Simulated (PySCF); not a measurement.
## Worked example: oscillator strength and radiative lifetime

In(H)2(OH)(HOMe) (CH₇InO₂), SMILES CO.[InH2][OH] (of its parts, which are bonded in the computed structure), neutral, multiplicity 1.

Geometry optimised at B3LYP-D3(BJ)/def2-SVP. The def2 effective core potentials stand for the cores of In; spin–orbit coupling is left out.

PySCF with TDA-PBE0/def2-SVPD puts the first singlet state with f over 0.02 at 6.33 eV (vertical), with the transition dipole (-0.522, 0.279, -0.048) in atomic units.

### Question
Find the oscillator strength, the wavelength and the radiative lifetime that this transition would have in vacuum if emission retraced absorption.

### Answer

|μ|² = 0.3526 au, so |μ| = 1.51 D. ΔE = 6.33/27.211 = 0.2326 hartree. f = (2/3) ΔE |μ|² = 0.055 (the program prints 0.055).
λ = 1239.84/6.33 = 196 nm; ν = 51055 cm⁻¹.
Einstein's coefficient A = 0.6670 ν² f s⁻¹ (ν in cm⁻¹) = 9.5e7 s⁻¹, so τ = 1/A = 11 ns. This state is S3; the lower singlets have f = 0.003, 0.006. The figure is the radiative limit of this one transition; relaxation, internal conversion, crossing to triplets and a medium change what is measured.
